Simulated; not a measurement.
Born–Oppenheimer molecular dynamics of CH₇BFN (11 atoms, charge 0, multiplicity 1). It starts at the highest image of a converged band. Of that band: Beside the main top the profile has a ripple of under 15 meV (maxima at images 3, 5), which may be a very shallow well or noise. Neighbouring images differ by up to 1.3 eV, so the band resolves the path poorly. A vibrational analysis at the climbing image gives one clearly imaginary mode, 1219i cm⁻¹: a first-order saddle point.

Computed with an electronic-structure code, RKS PBE-D4/def2-SVP.

```yaml
ensemble: NVE (velocity Verlet)
time_step: 0.5 fs
steps_asked: 200
starting_velocities_drawn_for: 100 K
seed: 3897
```

First frame:

```xyz
11
Properties=species:S:1:pos:R:3
B -0.024 0.212 0.162
N 0.063 0.165 1.738
H -0.786 -0.167 2.206
H 0.915 -0.206 2.169
C 1.358 0.040 -0.602
H 1.685 -1.021 -0.532
H 1.259 0.283 -1.679
H 2.172 0.669 -0.187
F -1.151 -0.403 -0.332
H -0.324 1.638 0.127
H -0.144 1.345 1.104
```

(1) How far do the bonds stretch over the last three quarters of this one trajectory? (Pairs bonded in most of those frames.)

## Answers

(1) 
```
   bond  mean (Å)  spread (Å)  shortest  longest
  B1–N2     1.417       0.024      1.39     1.47
  B1–C5     1.582       0.021      1.55     1.62
  B1–F9     1.361       0.025      1.31     1.40
  N2–H3     1.025       0.006      1.01     1.04
  N2–H4     1.023       0.006      1.01     1.04
  C5–H6     1.116       0.008      1.10     1.13
  C5–H7     1.110       0.008      1.09     1.12
  C5–H8     1.110       0.014      1.08     1.14
H10–H11     0.769       0.005      0.76     0.78
```

Mean temperature of the second half: 1093 K. The conserved energy stayed within 0.039 meV per atom of its start (net change 0.0074 meV per atom), so the integration is sound. The kinetic energy rose, since the run started high on the potential surface and went downhill. It ends in pieces (CH5BFN + H2), so much of that is their flight and rotation, not heat. A run of 0.1 ps of so small a system gives no equilibrium averages. The orbitals stay closed-shell, which can raise the energy where a bond breaks towards radicals; this wasn't checked here.

Time of the run: 4.4 min on 2 threads of Arm Neoverse V1 (shared host), peak memory 0.12 GiB.
